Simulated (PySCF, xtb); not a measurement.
Sb(Me)(TeH)2 (CH5SbTe2), SMILES [CH3][Sb]([TeH])[TeH].

Harmonic wavenumbers (cm⁻¹) from GFN2-xTB in xtb at its own minimum, in rising order: 27, 75, 82, 125, 127, 145, 195, 210, 501, 522, 537, 765, 773, 1299, 1480, 1484, 1917, 1927, 3023, 3037, 3040.

Problem. What does PySCF with B3LYP-D3(BJ)/def2-SVP give at its own minimum? (An estimate is asked for; the answer gives what the named calculation found.)

Solution. 54, 68, 113, 138, 141, 144, 176, 182, 496, 528, 538, 780, 793, 1219, 1431, 1440, 2099, 2099, 3048, 3163, 3165. Paired by order, the mean absolute difference is 47 cm⁻¹ and the zero-point energies are 30.4 and 31.2 kcal/mol.
